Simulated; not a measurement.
Coupled-cluster diagnostics for Te3Pt2.

Geometry of the singlet (PBE-D4/def2-SVP):

Cartesian coordinates in Å:
```
Pt -0.6908 0.0841 -0.6915
Pt 0.7663 1.4515 0.8741
Te -2.3240 0.9977 -2.2768
Te 0.3436 -2.0343 0.2060
Te 1.9049 -0.4989 1.8882
```

In the def2 sets Pt, Te take a core potential; there is no spin–orbit coupling. Correlated methods freeze 12 core orbitals; core or outer-core shells of Pt, Te are correlated, in sets that lack core-valence functions. Another isomer (singlet) lies 0.20 eV lower at PBE0-D4/def2-TZVP; other spin states weren't run for this one.

Question: Estimate the CCSD(T) correlation energy, the shares of MP2 and (T), T1 and the reference's ⟨S²⟩ for: charge 0, singlet, own geometry in def2-SVP; and the rough time on 4 threads of Intel Xeon on a shared host.

Answer: 
```json
{"state": "charge 0, singlet, own geometry", "basis": "def2-SVP", "correlation (eV)": "-33.192", "MP2 share (%)": "97.7", "(T) share (%)": "8.9", "T1": "0.091", "⟨S²⟩ (pure)": "0.00 (0.00)", "wall time": "5.7 min", "remarks": "flagged by the program, large T1, restricted SCF unstable"}
```
Customary marks for T1 are 0.02 (closed shells), 0.045 (open shells) and about 0.05 (3d metals). T1 exceeds 0.02 in 1 of 1 rows and 0.045 in 1; the higher it lies, the less the single-reference result can be trusted.
